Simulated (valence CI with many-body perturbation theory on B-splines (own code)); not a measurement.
## E1 line list for Cm15+

Level of theory: relativistic CI+MBPT: three valence electrons over a frozen Dirac-Fock core [Xe] 4f14 5d10, radial functions for each j: 7 s, 7 p, 7 d, 7 f, 4 g, 2 h, with the one-electron correlation potential Σ1 (screened to all orders), the two-electron term Σ2, the three-electron term Σ3, Breit, model QED; selected single and double excitations, second order for the rest, scaled by the run's own slope (own B-spline code, finite nucleus).

No measured levels were compared; by estimate terms of the open shell hold to a few per cent of their energy, and close levels can change places; configurations with another count of f electrons can be misplaced by thousands of cm⁻¹. The lowest computed level is not the ground level that NIST lists (2F°5/2, for many ions itself from theory).

Lines 101 to 150 of 514 in falling wavelength, among levels below 768040 cm⁻¹, chosen from the strongest by gf and those to the six lowest levels. Wavelengths and rates use the calculated energies, so an error of 5000 cm⁻¹ moves a line at 43.62 nm by 2.2 % and its rate by three times that or more. Electric multipoles are in the length gauge, E1 and E2 with the static RPA response of the core. Weak lines are less certain than strong ones. Lines between different terms over intervals too small for the method are left out, as are lines whose strength nearly cancels. Where a level lies close to another of its J and parity, the split of strength between their lines is uncertain.

Levels are named by their leading jj configuration (3d3/2^4 stands for four electrons in 3d with j = 3/2), which in mixed levels can hold well under half, so a name can repeat and another be missing. Letters in brackets count levels of one name in rising energy.

```csv
λ vac (nm),Upper,Lower,A (s⁻¹),log gf,Branch %
43.62,(5f5/2 6p1/2 6p3/2) J=7/2 [a],(5f5/2 6s 6p3/2) J=7/2 [a],2.21e+09,-0.30,7.3
43.58,(5f7/2^2 6p1/2) J=1/2,(5f7/2^2 6s) J=1/2,3.61e+09,-0.69,84.2
43.56,(6s 6p1/2 6p3/2) J=3/2 [b],(6s^2 6p3/2) J=3/2,1.66e+09,-0.72,4.9
43.55,(5f5/2 6p1/2 6p3/2) J=3/2 [a],(5f5/2 6s 6p3/2) J=3/2 [a],1.94e+09,-0.66,4.2
43.54,(5f5/2^2 6p1/2) J=7/2,(5f5/2^2 6s) J=7/2,2.34e+09,-0.27,31.9
43.47,(5f7/2 6p1/2 6p3/2) J=9/2 [b],(5f7/2 6s 6p3/2) J=9/2 [a],1.16e+09,-0.48,3.5
43.45,(5f5/2 5f7/2 6p1/2) J=7/2 [b],(5f5/2 5f7/2 6s) J=9/2 [a],2.51e+09,-0.25,34.9
43.44,(5f7/2 6p1/2 6p3/2) J=7/2 [a],(5f7/2 6s 6p3/2) J=5/2 [a],1.04e+09,-0.63,2.6
43.42,(5f5/2 6p1/2^2) J=5/2,(5f5/2 6s 6p1/2) J=3/2,2.97e+09,-0.30,21.2
43.34,(5f7/2 6p1/2 6p3/2) J=5/2 [a],(5f7/2 6s 6p3/2) J=5/2 [a],9.77e+08,-0.78,2.4
43.29,(5f5/2 6p1/2 6p3/2) J=5/2 [a],(5f5/2 6s 6p3/2) J=7/2 [a],2.47e+09,-0.38,5.2
43.25,(5f5/2 5f7/2 6p1/2) J=11/2 [a],(5f5/2^2 6s) J=9/2,1.14e+09,-0.42,19.3
43.19,(5f7/2 6p1/2 6p3/2) J=7/2 [b],(5f7/2 6s 6p3/2) J=9/2 [a],3.46e+09,-0.11,9.0
43.11,(5f7/2^2 6p1/2) J=9/2,(5f5/2 5f7/2 6s) J=7/2 [b],8.38e+08,-0.63,15.5
43.07,(5f5/2 6p1/2 6p3/2) J=5/2 [b],(5f5/2 6s 6p3/2) J=3/2 [a],1.18e+09,-0.71,3.8
43.07,(5f5/2 5f7/2 6p1/2) J=9/2 [a],(5f5/2^2 6s) J=9/2,4.40e+08,-0.91,7.4
43.02,(5f7/2 6p1/2 6p3/2) J=7/2 [a],(5f7/2 6s 6p3/2) J=7/2 [a],1.90e+09,-0.37,4.7
43.01,(5f5/2 6s 6p3/2) J=5/2 [a],(6s^2 6p3/2) J=3/2,2.27e+07,-2.42,1.1
43.00,(5f7/2 6s 6p1/2) J=7/2 [b],(5f5/2 6s^2) J=5/2,1.66e+08,-1.43,7.1
42.99,(5f7/2 6s 6p1/2) J=5/2,(5f5/2 6s^2) J=5/2,2.65e+08,-1.36,11.7
42.92,(5f7/2 6p1/2 6p3/2) J=5/2 [a],(5f7/2 6s 6p3/2) J=7/2 [a],3.65e+09,-0.22,9.1
42.85,(5f5/2 6p1/2 6p3/2) J=9/2,(5f5/2 6s 6p3/2) J=9/2,2.82e+09,-0.11,8.6
42.73,(5f5/2 6p1/2^2) J=5/2,(5f5/2 6s 6p1/2) J=7/2,4.64e+09,-0.12,33.1
42.62,(5f7/2 6p1/2^2) J=7/2,(5f7/2 6s 6p1/2) J=9/2,5.85e+09,0.11,43.6
42.62,(5f7/2 6p1/2 6p3/2) J=9/2 [a],(5f7/2 6s 6p3/2) J=11/2,4.51e+09,0.09,9.5
42.42,(5f5/2 6p1/2 6p3/2) J=3/2 [a],(5f5/2 6s 6p3/2) J=5/2 [a],1.55e+09,-0.78,3.4
42.42,(5f5/2 5f7/2 6p1/2) J=13/2,(5f5/2 5f7/2 6s) J=11/2 [a],5.25e+08,-0.70,8.7
42.38,(5f5/2 6p1/2 6p3/2) J=7/2 [b],(5f5/2 6s 6p3/2) J=9/2,4.35e+09,-0.03,10.0
42.36,(5f7/2 6p1/2 6p3/2) J=9/2 [b],(5f7/2 6s 6p3/2) J=7/2 [a],4.77e+08,-0.89,1.4
42.10,(5f5/2 6p1/2 6p3/2) J=3/2 [b],(5f5/2 6s 6p3/2) J=1/2,1.63e+09,-0.76,5.1
42.09,(6s 6p1/2 6p3/2) J=1/2,(6s^2 6p3/2) J=3/2,3.24e+09,-0.76,4.5
42.08,(5f5/2^2 6p3/2) J=9/2,(5f7/2 6s 6p3/2) J=9/2 [a],1.08e+09,-0.54,3.4
41.91,(5f5/2 6s 6p3/2) J=3/2 [a],(6s^2 6p3/2) J=3/2,5.89e+08,-1.21,7.9
41.86,(5f5/2^2 6s) J=7/2,(5f5/2 6s^2) J=5/2,4.04e+07,-2.07,10.9
41.84,(5f7/2 6p1/2 6p3/2) J=11/2,(5f7/2 6s 6p3/2) J=11/2,3.01e+09,-0.02,9.1
41.65,(5f5/2 6p1/2 6p3/2) J=9/2,(5f5/2 6s 6p3/2) J=7/2 [a],6.94e+08,-0.74,2.1
41.59,(5f5/2 6s 6p3/2) J=1/2,(6s^2 6p3/2) J=3/2,2.81e+08,-1.84,4.6
41.53,(5f5/2 6p1/2 6p3/2) J=5/2 [b],(5f5/2 6s 6p3/2) J=7/2 [a],1.73e+09,-0.57,5.6
41.45,(6p1/2^2 6p3/2) J=3/2,(6s 6p1/2 6p3/2) J=5/2,7.85e+09,-0.09,18.6
40.99,(5f5/2 5f7/2 6s) J=9/2 [a],(5f7/2 6s^2) J=7/2,9.67e+07,-1.61,100.0
40.74,(5f5/2 6p1/2 6p3/2) J=3/2 [b],(5f5/2 6s 6p3/2) J=5/2 [a],1.84e+09,-0.74,5.7
40.48,(5f5/2 5f7/2^2) J=13/2 [b],(5f5/2 5f7/2 6s) J=13/2,4.12e+08,-0.85,57.9
40.41,(5f5/2 6p1/2^2) J=5/2,(5f5/2 6s 6p1/2) J=5/2 [a],6.28e+08,-1.04,4.5
40.30,(5f5/2^2 6s) J=3/2,(5f5/2 6s^2) J=5/2,1.02e+08,-2.00,71.8
40.22,(5f5/2 6s 6p1/2) J=3/2,(6s^2 6p1/2) J=1/2,9.13e+07,-2.05,4.9
40.03,(5f5/2 5f7/2 6s) J=9/2 [b],(5f7/2 6s^2) J=7/2,1.66e+07,-2.40,100.0
39.72,(5f5/2^2 6s) J=5/2,(5f5/2 6s^2) J=5/2,5.14e+07,-2.14,93.3
39.51,(5f5/2 5f7/2 6s) J=5/2 [a],(5f7/2 6s^2) J=7/2,7.64e+07,-1.97,83.1
39.46,(5f5/2 5f7/2 6s) J=7/2 [b],(5f7/2 6s^2) J=7/2,2.08e+08,-1.41,63.5
38.62,(6p1/2^2 6p3/2) J=3/2,(6s 6p1/2 6p3/2) J=3/2 [a],1.66e+09,-0.83,3.9
```

The calculation behind this took 2.3 min (wall time) on one thread of Intel Xeon at 2.3 GHz. The host was shared with other jobs, which can slow a run.
